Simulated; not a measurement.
Excited configurations of the hassium ion Hs+: one electron is placed in a higher orbital outside [Rn] 5f14 6d5 7s1. The ground configuration is [Rn] 5f14 6d5 7s2. Method: scalar-relativistic Kohn-Sham, r2SCAN, spin-polarised, spherical densities, finite nucleus; open shells are filled with parallel spins first (spin-orbit coupling, left out, can overturn this in heavy ions); meta-GGA in the generalised Kohn-Sham scheme; Fermi nuclear charge, rms radius 5.97 fm (estimated from 0.836 A^(1/3) + 0.57 fm); computed with a radial shooting solver on a logarithmic mesh with Libxc functionals. Excitation = E - E(ground); binding = E(ion) - E, where the ion is the core of charge +2; n* = 2/sqrt(2 binding) in atomic units, and the quantum defect is n - n*.

| outer orbital | excitation (eV) | binding (eV) | n* | quantum defect | eigenvalue (eV) | <r> (bohr) |
|---|---|---|---|---|---|---|
| 6f | 13.626 | 3.580 | 3.899 | 2.101 | -2.465 | 8.096 |
| 7p | 5.719 | 11.487 | 2.177 | 4.823 | -8.774 | 3.521 |
| 7f | 14.774 | 2.432 | 4.731 | 2.269 | -1.813 | 13.96 |

Estimate the row for 7d.

Answer. excitation (eV) 11.859; binding (eV) 5.346; n* 3.191; quantum defect 3.809; eigenvalue (eV) -3.936; <r> (bohr) 6.381. The Delta-SCF ionisation energy is 17.205 eV (NIST Atomic Spectra Database: 18.2 eV, semi-empirical). Self-interaction in the functional shifts the binding energies and quantum defects, so they are the method's values and not measured ones. Open shells are spherical and high-spin; term and fine-structure splittings are not resolved. Spin-orbit splitting is averaged out at the scalar-relativistic level.

Run times: 6 timed runs behind this took 0.41 to 0.79 s of wall time each (median 0.42 s), on one thread (processor not recorded).
